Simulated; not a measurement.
Reactions of C$_{2}$H$_{9}$AlOSi, SMILES `CO[CH2][AlH][SiH3]`.

Computed with an electronic-structure code on PBE0-D4/def2-TZVP structures; ΔE is electronic, products minus reactants. CCSD(T)/CBS is the MP2 limit (def2-TZVPP, def2-QZVPP) plus CCSD(T) − MP2 in def2-TZVPP, frozen cores. This one scheme is used for every species. DFT in def2-TZVPP. Elements past krypton have def2 core potentials. For Se, Sn outer-core shells are correlated without core-valence functions, which leaves a few kJ/mol of doubt a bond. Scalar relativity is left out up to krypton. Each species was taken in one conformer, which may not be the lowest. Close contacts that the SMILES don't draw, and that count in the energies: Al···F 1.99 Å in `F[CH](F)[AlH][SiH3]`.

| reaction | ωB97M-V (kJ/mol) |
| --- | --- |
| `CO[CH2][AlH][SiH3]` + `FCF` → `F[CH](F)[AlH][SiH3]` + `COC` | 7 |
| `CO[CH2][AlH][SiH3]` + `OC(O)O` → `OC(O)O[SiH3]` + `CO[CH2][AlH2]` | -86 |
| `CO[CH2][AlH][SiH3]` + `CN[SiH2]Cl` → `CN[SiH]([SiH3])Cl` + `CO[CH2][AlH2]` | 5 |
| `CO[CH2][AlH][SiH3]` + H₂Se → `COC[SeH]` + `[AlH2][SiH3]` | 19 |
| `CO[CH2][AlH][SiH3]` + `CCl` → `[SiH3][AlH][CH2]CCl` + CH₃OH | -58 |
| `CO[CH2][AlH][SiH3]` + `C[O][SnH]([OH])[Cl]` → `C[O][SnH]([Cl])[O][SiH3]` + `CO[CH2][AlH2]` | -105 |
| `CO[CH2][AlH][SiH3]` + `OBF` → `FBO[SiH3]` + `CO[CH2][AlH2]` | -84 |
| `CO[CH2][AlH][SiH3]` + H₂ → `[AlH2][SiH3]` + `COC` | -38 |
| `CO[CH2][AlH][SiH3]` + NH₃ → `[NH2][AlH][SiH3]` + `COC` | -122 |
| `CO[CH2][AlH][SiH3]` + `N=C(N)O` → `N/C(O)=N\[SiH3]` + `CO[CH2][AlH2]` | -68 |

Problem. Give the CCSD(T)/CBS values in the same order. (Estimate.)

Solution. The program gave: 9, -82, 6, 14, -64, -104, -81, -39, -124, -62 kJ/mol.

Largest T1 diagnostic: 0.014, for `F[CH](F)[AlH][SiH3]`.

Wall times of runs on species here (2 to 14 atoms): PBE0-D4/def2-TZVPP single point (24 runs), 0.05 to 8 s each on 2 to 4 threads, plus one NVIDIA H100 GPU for one of the runs; PBE0-D4/def2-TZVP vibrational analysis (16 runs), 0.15 s to 6.6 min each on 2 to 4 threads. They ran on various AMD EPYC, Arm Neoverse and Intel Xeon processors (where recorded). Some hosts and some GPUs were shared with other jobs. The program was a development build.
